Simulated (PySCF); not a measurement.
Geometry:
```
atom   x (Å)   y (Å)   z (Å)
  C1   3.563   0.053  -0.227
  C2   2.316   0.018   0.620
  O3   2.318  -0.443   1.738
  C4   1.063   0.586  -0.017
  C5   0.500  -0.352  -1.128
  B6  -1.055  -0.625  -0.719
  N7  -1.335   0.648   0.291
  C8  -2.448   0.392   1.210
  C9  -1.605   1.863  -0.491
 C10  -0.046   0.760   1.011
 H11   3.358  -0.291  -1.251
 H12   4.347  -0.559   0.235
 H13   3.916   1.095  -0.300
 H14   1.343   1.558  -0.458
 H15   0.637   0.112  -2.118
 H16   1.054  -1.304  -1.156
 H17  -1.893  -0.574  -1.612
 H18  -1.192  -1.616  -0.008
 H19  -2.605   1.250   1.883
 H20  -3.360   0.211   0.626
 H21  -2.224  -0.507   1.797
 H22  -1.656   2.745   0.168
 H23  -0.814   2.006  -1.236
 H24  -2.557   1.741  -1.022
 H25   0.014  -0.070   1.728
 H26   0.003   1.706   1.575
```

Geometry: PBE0-D3(BJ)/def2-SVP; GIAO absolute shieldings from PySCF 2.14, gas phase, non-relativistic, averaged over equivalent atoms.

At PBE0/pcSseg-1 (250 basis functions, 2.4 min wall time on 1 thread of an Arm Neoverse N1, shared host):
```csv
atoms,σ (ppm)
C2,-26.2
C10,119.8
C8,132.5
C4,134.3
C9,135.2
C1,155.0
C5,165.1
O3,-307.4
B6,108.1
N7,194.5
H25,27.74
H14,28.60
H19/H20/H21,28.73
H17,28.89
H22/H23/H24,28.97
H11/H12/H13,29.04
H18,29.04
H26,29.35
H15,29.98
H16,30.47
```

Task: Estimate the result of repeating the calculation with HF/pcSseg-1.

Result: 
```json
{"atoms": "C2", "σ at HF/pcSseg-1": "-20.6", "change": "+5.6"}
{"atoms": "C10", "σ at HF/pcSseg-1": "134.3", "change": "+14.5"}
{"atoms": "C8", "σ at HF/pcSseg-1": "143.8", "change": "+11.3"}
{"atoms": "C4", "σ at HF/pcSseg-1": "148.9", "change": "+14.6"}
{"atoms": "C9", "σ at HF/pcSseg-1": "146.4", "change": "+11.2"}
{"atoms": "C1", "σ at HF/pcSseg-1": "163.4", "change": "+8.4"}
{"atoms": "C5", "σ at HF/pcSseg-1": "176.8", "change": "+11.7"}
{"atoms": "O3", "σ at HF/pcSseg-1": "-294.0", "change": "+13.4"}
{"atoms": "B6", "σ at HF/pcSseg-1": "118.6", "change": "+10.5"}
{"atoms": "N7", "σ at HF/pcSseg-1": "220.5", "change": "+26.0"}
{"atoms": "H25", "σ at HF/pcSseg-1": "28.29", "change": "+0.55"}
{"atoms": "H14", "σ at HF/pcSseg-1": "29.63", "change": "+1.03"}
{"atoms": "H19/H20/H21", "σ at HF/pcSseg-1": "29.29", "change": "+0.56"}
{"atoms": "H17", "σ at HF/pcSseg-1": "29.62", "change": "+0.73"}
{"atoms": "H22/H23/H24", "σ at HF/pcSseg-1": "29.54", "change": "+0.57"}
{"atoms": "H11/H12/H13", "σ at HF/pcSseg-1": "29.50", "change": "+0.46"}
{"atoms": "H18", "σ at HF/pcSseg-1": "29.81", "change": "+0.77"}
{"atoms": "H26", "σ at HF/pcSseg-1": "29.93", "change": "+0.58"}
{"atoms": "H15", "σ at HF/pcSseg-1": "30.77", "change": "+0.79"}
{"atoms": "H16", "σ at HF/pcSseg-1": "31.29", "change": "+0.82"}
```

The largest change is at N7 (donor nitrogen of a Lewis adduct). Cost: 250 basis functions, 61 s wall time on 1 thread of an Arm Neoverse N1, shared host. The order of the carbon signals changes between the two levels.

A carbon bonded to boron is broadened by the quadrupolar boron nucleus and is often missing from a measured spectrum.
